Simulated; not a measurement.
Cu(IH)(SH) (C₃H₅CuN₂S) was relaxed with r2SCAN-D4 (def2-SVP, def2-SVPD) in these states: charge -1 doublet, neutral singlet. The geometries follow in no particular order.

A:

```xyz
12

Cu   -0.484   -2.064   -0.219
C    -0.083   -0.248   -0.106
N    -0.226    0.715   -1.064
C     0.172    1.968   -0.635
C     0.586    1.808    0.654
N     0.421    0.466    0.943
H    -0.587    0.504   -1.987
H     0.129    2.852   -1.265
H     0.975    2.526    1.372
H     0.642    0.032    1.831
S    -0.963   -4.146   -0.399
H    -0.581   -4.413    0.874
```

B:

| atom | x (Å) | y (Å) | z (Å) |
| --- | --- | --- | --- |
| Cu1 | -0.483 | -1.830 | -0.958 |
| C2 | -0.071 | -0.167 | -0.198 |
| N3 | -0.056 | 1.059 | -0.783 |
| C4 | 0.298 | 2.056 | 0.097 |
| C5 | 0.517 | 1.442 | 1.294 |
| N6 | 0.287 | 0.102 | 1.083 |
| H7 | -0.286 | 1.227 | -1.784 |
| H8 | 0.358 | 3.101 | -0.216 |
| H9 | 0.814 | 1.824 | 2.272 |
| H10 | 0.377 | -0.628 | 1.825 |
| S11 | -0.970 | -3.735 | -1.885 |
| H12 | -0.784 | -4.452 | -0.748 |

Q: Judge from the bond lengths which geometry belongs to which state (an estimate).

A: A is the neutral singlet (N6–H10 1.013 Å, Cu1–S11 2.144 Å, N3–H7 1.013 Å); B is the charge -1 doublet (N6–H10 1.045 Å, Cu1–S11 2.174 Å, N3–H7 1.041 Å).

At r2SCAN-D4/def2-SVPD the highest occupied level of the relaxed charge -1 doublet lies above zero (up to 2.02 eV). By energy differences it is unbound by 0.43 eV (each at its own geometry, against the charge 0 singlet, at PBE0-D4/def2-TZVPD) and held by the finite basis.

Wall time of the runs with 12 atoms in the input: r2SCAN-D4/def2-SVPD relaxation, 64 s; r2SCAN-D4/def2-SVP relaxation, 73 s. They ran on 4 threads of Arm Neoverse V2. Launch command: `dft run in.yaml --threads 4 --pin off --events-out ev --progress --plain --max-ram 4787MiB`. This isn't a like-for-like benchmark. The hosts were shared, and the program was a development build.
